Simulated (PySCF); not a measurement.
## Radial density of Md⁷¹⁺ (mendelevium, charge +71)

UHF, [Ar] 3d10 4s2, closed-shell 1S. All numbers are calculated (PySCF 2.14, scalar relativity by spin-free X2C-1e, in an uncontracted even-tempered set (17 s from 13 bohr⁻², ratio 2.5; 14 p from 17 bohr⁻², ratio 2.5; 7 d from 30 bohr⁻², ratio 2.5; 4 f from 75 bohr⁻², ratio 2.7; 4 g from 110 bohr⁻², ratio 2.7)).

```csv
r (bohr),4πr²ρ (e/bohr)
0.0149,126.5
0.0251,168.6
0.0422,191.1
0.0710,142.9
0.119,164.3
0.201,44.50
0.338,5.530
0.568,0.05883
```

Densities and radii are taken from the X2C orbitals without a picture-change correction, which distorts them close to the nucleus.

Spin-orbit coupling, which splits the p, d and f shells strongly at this Z, is absent.
